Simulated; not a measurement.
Program: an electronic-structure code.

Input:

```yaml
crystal:
  lattice:
    - [5.32, 0.0, 0.0]
    - [-3.99, 6.910883, 0.0]
    - [0.0, 0.0, 4.93696]
  atoms:
    - { symbol: Zn, position: [-0.02702097, -0.02182672, 0.05111017] }
    - { symbol: Zn, position: [0.15396033, 0.19948492, 0.52616506] }
    - { symbol: Zn, position: [0.01139416, 0.33247999, -0.05796989] }
    - { symbol: Zn, position: [0.15125541, 0.53296388, 0.49681847] }
    - { symbol: Zn, position: [-0.03813322, 0.6834569, 0.04009666] }
    - { symbol: Zn, position: [0.19191529, 0.90092982, 0.5120248] }
    - { symbol: Zn, position: [0.52077648, 0.02081014, 0.00974487] }
    - { symbol: Zn, position: [0.66441278, 0.21683731, 0.48008231] }
    - { symbol: Zn, position: [0.54115187, 0.33361276, -0.03148374] }
    - { symbol: Zn, position: [0.66838041, 0.5499151, 0.49555127] }
    - { symbol: Zn, position: [0.45492108, 0.69065332, -0.03800899] }
    - { symbol: Zn, position: [0.68154568, 0.87376666, 0.46566792] }
    - { symbol: H, position: [0.32483514, 0.37510686, 0.19109741] }
basis:
  ecutwfc: 420.0
kpoints:
  mp_grid: { grid: [4, 3, 3] }
hamiltonian:
  xc: pbe
scf:
  occupations: { method: fermi_dirac, width: 0.15 }
  lower_state_search: "off"
  max_iter: 5
md:
  timestep: 0.5
  n_steps: 25
  ensemble: nvt_langevin
  temperature: 1260.0
  initial_velocities: maxwell_boltzmann
  seed: 13353
  friction: 0.005
```

Run as:

```bash
$ dft run input.yaml --threads 2 --pin off --max-ram 5120MiB --backend cpu --events-out ev --progress --plain --runs-dir out
```

Problem. Does this input run?

Solution. The run did not converge.

```
[...]
Error: did not converge after 5 iterations: dr2 = 1.99e-5 (threshold 1.30e-8), under the density mixer `msr1`, which `scf.mixing.algorithm: auto` chose by the deck's other keys (type `scf.mixing.algorithm: msr1` to keep it); raise `scf.max_iter`, which need not help a stalled SCF, or adjust the mixing (`scf.mixing`) or, under a smearing, its width (`scf.occupations.width`, in either direction: another width is another result); this run sums exchange and correlation on more points than the dense …
```

Time and hardware: the PBE dynamics run behind this (13 atoms in its input) lasted 12 s of wall time on 2 threads of Arm Neoverse V2, with a peak memory of 0.57 GiB. The host was shared, and the program was a development build.
